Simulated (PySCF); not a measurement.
One of the candidates below gave these computed data.

All candidates are C5H8N2.

* 13C NMR: chemical shifts (computed TMS as zero) by class: 146.5 (1 C), 139.6 (1 C), 119.6 (1 C), 33.6 (1 C), 16.6 (1 C) ppm [GIAO PBE0/pcSseg-1]
* NMR, other nuclei: isotropic shieldings of nuclei other than C and H, by class: -40 (1 N), 85 (1 N) ppm [GIAO PBE0/pcSseg-1]
* 1H NMR: chemical shifts (computed TMS as zero) by class: 7.00 (1 H), 6.63 (1 H), 3.69 (3 H), 2.38 (3 H) ppm [GIAO PBE0/pcSseg-1]
* UV, strongest line: among the 6 lowest singlet transitions: S2 at 6.24 eV (199 nm, f = 0.124) [TDDFT PBE0/def2-SVPD]
* Polarisability: 71.9 au [PBE0/def2-SVPD]
* Rotational structure: rotational constants A, B, C: 7.335, 2.041, 1.629 GHz [GFN2-xTB]
* Triplet: lowest triplet excitation (Tamm–Dancoff): 4.42 eV [TDA PBE0/def2-SVPD]
* Dipole: 3.75 D [PBE0/def2-SVPD]
* UV, first state: lowest singlet excitation: 5.86 eV (212 nm, f = 0.002) [TDDFT PBE0/def2-SVPD]

Electronic properties: PySCF, gas phase, density fitting. Levels stand in brackets. Isolated species at its GFN2-xTB geometry, gas phase. NMR classes are plain means over equivalent atoms (diastereotopic ones count apart unless rotation or inversion swaps them), as if these changed places fast.

Question: Which candidate is it?
A. `CCn1cccn1`
B. `C=C[C@@H]1C=NNC1`
C. `Cc1cn(C)cn1`
D. `C=CN1CCC=N1`

Answer: C. It is `Cc1cn(C)cn1`. Numbering: `[CH3:1][c:2]1[cH:3][n:4]([CH3:5])[cH:6][n:7]1`. Its formula, C5H8N2, gives 3 degrees of unsaturation: 1 ring and 2 π bonds in the structure found (Kekulé form). 5 carbons fall into 5 classes; from least to most shielded: substituted aromatic carbon [C2] (146.5 ppm), aromatic CH next to a ring nitrogen [C6] (139.6 ppm), aromatic CH next to a ring nitrogen [C3] (119.6 ppm), N-methyl carbon [C5] (33.6 ppm), benzylic-type carbon [C1] (16.6 ppm). Hydrogen classes from least to most shielded: 1 H on an aromatic CH next to a ring nitrogen, C6 (7.00 ppm), 1 H on an aromatic CH next to a ring nitrogen, C3 (6.63 ppm), 3 H on an N-methyl carbon, C5 (3.69 ppm), 3 H on a benzylic-type carbon, C1 (2.38 ppm). The other shieldings belong to: -40 ppm, pyridine-type nitrogen [N7]; 85 ppm, pyrrole-type nitrogen [N4]. By its constants the optimised geometry is an asymmetric top.

The others, at the same levels:
- `C=CN1CCC=N1` fails: its computed 13C shifts are 141.5 (1 C), 135.9 (1 C), 81.9 (1 C), 45.1 (1 C), 35.9 (1 C) ppm, 1H shifts are 7.20 (1 H), 6.22 (1 H), 3.93 (1 H), 3.55 (1 H), 3.49 (2 H), 2.91 (2 H) ppm and rotational constant A is 6.996 GHz (against 7.335 GHz).
- `C=C[C@@H]1C=NNC1` fails: its computed 13C shifts are 147.8 (1 C), 139.0 (1 C), 121.7 (1 C), 56.3 (1 C), 54.5 (1 C) ppm and 1H shifts are 5.99 (1 H), 5.86 (1 H), 5.39 (1 H), 5.30 (1 H), 4.74 (1 H), 3.91 (1 H), 3.67 (1 H), 3.15 (1 H) ppm.
- `CCn1cccn1` fails: its computed 13C shifts are 142.4 (1 C), 130.8 (1 C), 111.8 (1 C), 49.9 (1 C), 20.8 (1 C) ppm, 1H shifts are 7.57 (1 H), 7.36 (1 H), 6.42 (1 H), 4.24 (2 H), 1.38 (3 H) ppm and rotational constant A is 6.830 GHz (against 7.335 GHz).

Each candidate is one conformer, not necessarily the lowest. Dipoles, sizes and rotational constants follow the conformer. The torsions of the flexible species, by atom-mapped SMILES:
- `[CH3:1][CH2:2][n:3]1[cH:4][cH:5][cH:6][n:7]1`: C1–C2–N3–C4 85°

The conformers of `C=CN1CCC=N1` and `C=C[C@@H]1C=NNC1` aren't listed.

Run times: 6 timed runs behind this (inputs of 15 atoms) took 17 to 47 s of wall time each (median 21 s), on one thread of Arm Neoverse V1 or Arm Neoverse V2 (where recorded). Of these: PBE0/pcSseg-1 NMR shielding (4 runs), 17 to 24 s each; TDDFT PBE0/def2-SVPD, 29 s. This isn't a like-for-like benchmark. Some hosts were shared with other jobs, which can slow a run.
